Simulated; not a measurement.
A barrier at the coupled-cluster level

Start structure (CH$_{6}$BClO$_{2}$, singlet), relaxed at PBE0-D4/def2-TZVP:

```csv
atom,x (Å),y (Å),z (Å)
B1,-0.6613,1.4851,0.0370
Cl2,0.4603,2.3645,-1.0146
O3,-1.7564,0.8682,-0.4744
O4,-0.3956,1.4523,1.3584
H5,1.5444,-0.6659,-0.2690
C6,1.0479,-1.6146,-0.0656
H7,-1.8377,0.9606,-1.4261
H8,-1.0506,0.9446,1.8464
H9,1.4866,-2.3946,-0.6873
H10,-0.0154,-1.5290,-0.2904
H11,1.1780,-1.8713,0.9854
```

The step: BH₂ClO₂ ([OH][B]([OH])[Cl]) + CH₄ → CH₅BO₂ ([CH3][B]([OH])[OH]) + HCl; bonds formed: B1–C6, Cl2–H5; bonds broken: B1–Cl2, H5–C6. Computed with an electronic-structure code (basis: def2-TZVPP and def2-QZVPP); correlated methods freeze the cores. Extrapolation: Hartree–Fock as exp(−7.88 √X), correlation as X^−2.97. Energies below are by CCSD(T) at an estimated basis limit (MP2 extrapolated from triple and quadruple zeta, plus CCSD(T) − MP2 in triple zeta).

Task: What are the electronic barrier and the energy of the step, from the start structure to the end structure? (To be estimated.)

Result: The calculation gives: Barrier 57.84 kcal/mol; step energy 15.16 kcal/mol (uphill); reverse barrier, their difference, 42.68 kcal/mol. Barrier and step energy count from the start structure, the reverse barrier from the end structure.

The saddle point: One imaginary mode of 845i cm⁻¹.
```json
{"pair": "B1–C6", "start (Å)": "3.54", "saddle (Å)": "1.77", "end (Å)": "1.57"}
{"pair": "Cl2–H5", "start (Å)": "3.30", "saddle (Å)": "1.66", "end (Å)": "1.30"}
{"pair": "B1–Cl2", "start (Å)": "1.77", "saddle (Å)": "2.32", "end (Å)": "4.03"}
{"pair": "H5–C6", "start (Å)": "1.09", "saddle (Å)": "1.32", "end (Å)": "3.18"}
```

Zero-point energy (harmonic, PBE0-D4): ZPE is 50.87 kcal/mol at the start and 48.86 kcal/mol at the saddle, so the barrier goes from 57.84 to 55.83 kcal/mol.

T1 diagnostic: at most 0.012.

Labels in which every atom is bracketed show which atoms are joined, not bond orders.

For scale, one of the runs: CCSD(T)/def2-TZVPP, 250 basis functions, launched by `dft run in.yaml --threads 8 --pin off --events-out ev --progress --plain --max-ram 19148MiB`. The run took 100 s on 8 CPU threads of an Arm Neoverse V1 (shared host), with 5.6 GiB of host memory at its peak.
